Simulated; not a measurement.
`F[SiH2][GeH3]`. Total charge 0; spin multiplicity 1.

```json
{"atom": "F1", "x (Å)": "-0.947", "y (Å)": "-2.041", "z (Å)": "0.395"}
{"atom": "Si2", "x (Å)": "-0.084", "y (Å)": "-1.057", "z (Å)": "-0.535"}
{"atom": "Ge3", "x (Å)": "0.102", "y (Å)": "1.071", "z (Å)": "0.513"}
{"atom": "H4", "x (Å)": "1.250", "y (Å)": "-1.678", "z (Å)": "-0.734"}
{"atom": "H5", "x (Å)": "-0.775", "y (Å)": "-0.953", "z (Å)": "-1.846"}
{"atom": "H6", "x (Å)": "-1.283", "y (Å)": "1.706", "z (Å)": "0.718"}
{"atom": "H7", "x (Å)": "0.936", "y (Å)": "1.999", "z (Å)": "-0.387"}
{"atom": "H8", "x (Å)": "0.801", "y (Å)": "0.954", "z (Å)": "1.876"}
```

**Question.** List the harmonic frequencies (cm⁻¹, unscaled) at PBE0-D4/def2-TZVP. (Estimate.)

**Answer.** The program gave: 85, 154, 345, 349, 465, 582, 735, 779, 852, 873, 880, 906, 949, 2145, 2156, 2160, 2221, 2232.

**Question.** Is this a minimum?

**Answer.** Yes, all 18 modes are real.

**Question.** Give the ideal-gas thermochemistry at 298.15 K and 1 bar (rigid rotor, harmonic oscillator; point group Cs, symmetry number 1).

**Answer.** Zero-point energy 112.8 kJ/mol; H(298) − E = 130.7 kJ/mol; entropy 324.6 J/(mol·K), of which translation 169.0, rotation 108.7, vibration 46.9; G(298) − E = 33.9 kJ/mol. Modes under 100 cm⁻¹ are hindered rotations or soft bends, so the harmonic entropy is rough.

Wall-clock times of runs on this molecule (8 atoms): PBE0-D4/def2-TZVP relaxation, 15 s; PBE0-D4/def2-TZVP vibrational analysis, 70 s. They ran on 2 threads (processor not recorded). The program was a development build.
